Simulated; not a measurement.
Z-matrix (Å, degrees):
```
C
N 1 1.458
H 1 1.097 2 111.7
H 1 1.097 2 111.7 3 -120.3
H 1 1.093 2 111.1 3 119.9
Si 2 1.726 1 116.2 3 60.3
Ga 2 1.836 1 120.3 3 -119.6
H 6 1.492 2 111.2 1 -59.6
H 6 1.485 2 108.5 1 179.8
H 6 1.492 2 111.2 1 59.2
H 7 1.558 2 117.7 1 179.9
H 7 1.564 2 114.6 1 -0.1
```

Total charge 0; spin multiplicity 1.

List the r2SCAN/def2-TZVPP orbital energies in eV. (An estimate is asked.)

Computed: Occupied: -10122.06, -1790.95, -1244.27, -1100.71, -1100.60, -1100.59, -385.10, -273.85, -147.87, -141.38, -100.83, -100.53, -100.51, -96.25, -96.23, -96.23, -22.78, -20.41, -20.29, -20.27, -20.21, -20.13, -16.97, -13.50, -12.09, -11.01, -10.76, -9.93, -8.60, -8.54, -7.83, -7.63, -6.12. Lowest empty: -1.61, -0.12, 0.65, 1.09, 1.40, 1.72, 1.84, 2.13.
